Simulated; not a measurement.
Ideal-gas functions of CH₂BrNSi (`Br[SiH]1C=N1`) at 500 K and 1 bar, from a frequency run at PBE0-D4/def2-TZVP.

Molar mass 136.02 g/mol, point group C1 (symmetry number 1), electronic degeneracy 1, moments of inertia 32.972, 280.738, 288.812 u Å². Harmonic wavenumbers (cm⁻¹, unscaled): 194, 235, 427, 558, 719, 797, 846, 860, 1182, 1567, 2303, 3116.

Use S(trans) = R[1.5 ln M + 2.5 ln T − 1.1517]; rotational temperatures θ = 24.2544 K / I; S(rot) = R[ln(√π/σ · √(T³/θAθBθC)) + 1.5]; for each mode x = 1.438777 ν̃/T, S = R[x/(eˣ − 1) − ln(1 − e⁻ˣ)] and H = RT x/(eˣ − 1); 1 cm⁻¹ = 0.0119627 kJ/mol; R = 8.31446 J/(mol·K).

Problem. By hand: the entropy, in J/(mol·K).

Solution. Translation 180.9. Rotation: θ = 0.7356, 0.0864, 0.084 K, giving 116.5. Vibration, mode by mode: 13.27, 11.72, 7.11, 5.22, 3.61, 3.02, 2.71, 2.62, 1.26, 0.51, 0.08, 0.01, in all 51.1. Electronic 0.0. Sum 348.5 J/(mol·K).

Problem. By hand: H − E and G − E in kJ/mol, counted from the electronic energy.

Solution. Zero-point energy ½ × 12804 × 0.0119627 = 76.6; thermal vibration 14.8; translation, rotation and pV give 4 RT = 16.6. H − E = 108.0 kJ/mol, and G − E = 108.0 − 500 × 348.5/1000 = -66.2 kJ/mol.

Vibration gives 15 % of the entropy. The sum counts one conformer and one mirror image; others add a mixing term.

Wall-clock times of runs on this molecule (6 atoms): PBE0-D4/def2-TZVP relaxation, 22 s; PBE0-D4/def2-TZVP vibrational analysis, 79 s. They ran on 2 threads of Intel Xeon Platinum 8559C. The hosts were shared, and the program was a development build.
